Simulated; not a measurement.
Several starts with the same atoms were relaxed. Si(OEt)4. Multiplicity 1 throughout.

Start A:

```xyz
33

C      0.2014    -2.0501     3.3922
C      0.2691    -0.7531     2.6003
O     -0.1430    -0.9969     1.2739
Si    -0.0053    -0.0007     0.0006
O     -0.6359    -0.7853    -1.2729
C     -1.9302    -1.3346    -1.3840
C     -2.1870    -1.7236    -2.8314
O     -0.7506     1.3807     0.4106
C     -0.8788     2.5527    -0.3628
C     -1.8631     3.4943     0.3132
O      1.5161     0.4008    -0.4024
C      2.5334    -0.4660    -0.8536
C      3.8578     0.2808    -0.8747
H      0.4899    -1.8699     4.4245
H      0.8691    -2.7886     2.9571
H     -0.8114    -2.4430     3.3679
H      1.2904    -0.3562     2.6004
H     -0.3888     0.0024     3.0418
H     -1.9989    -2.2114    -0.7318
H     -2.6709    -0.6013    -1.0461
H     -2.1434    -0.8445    -3.4692
H     -3.1673    -2.1833    -2.9245
H     -1.4290    -2.4280    -3.1636
H     -1.2264     2.2928    -1.3688
H      0.1053     3.0243    -0.4548
H     -1.9525     4.4123    -0.2607
H     -1.5187     3.7314     1.3161
H     -2.8401     3.0235     0.3868
H      2.2756    -0.8219    -1.8563
H      2.5942    -1.3355    -0.1901
H      4.1158     0.6130     0.1275
H      4.6440    -0.3689    -1.2479
H      3.7793     1.1538    -1.5172
```
Charge 0, spin multiplicity 1.

Calculation: PBE0/def2-SVP, restricted.

```
                                                      start  first stationary point                                                                                              final structure  point group  ΔE (kcal/mol)
-  --------------------------------------------------------  ----------------------  -----------------------------------------------------------------------------------------------------------  -----------  -------------
A                   reference geometry (rough xTB geometry)       very flat minimum     same bonds, tetrahedral; against B: another conformation, C–C–O–Si torsions 165° against 83/162/163/164°           S4            0.2
B                  ligands placed rigidly round Si4: seesaw       very flat minimum                                                                                      same bonds, tetrahedral           C1            0.0
C             ligands placed rigidly round Si4: tetrahedral       very flat minimum                                                                                      same bonds, tetrahedral           C1            0.2
D           ligands placed rigidly round Si4: square planar       very flat minimum  same bonds, tetrahedral; against B: another conformation, C–C–O–Si torsions 83/160° against 83/162/163/164°           C2            0.0
E  ligands placed rigidly round Si4: trigonal monopyramidal       very flat minimum     same bonds, tetrahedral; against B: another conformation, C–C–O–Si torsions 165° against 83/162/163/164°           S4            0.2
```

ΔE is the electronic energy of the final structure above the lowest one found. Bonds are judged by distance (1.2 times the sum of covalent radii, 1.32 for bridging hydrogen, 1.5 where pieces are held stiffly; atoms across a flat four-ring of two O, N, S or halogen bridges, and doubly bridged s-block atoms, are not joined). An optimiser finds the nearest stationary point, so a lower structure may exist.
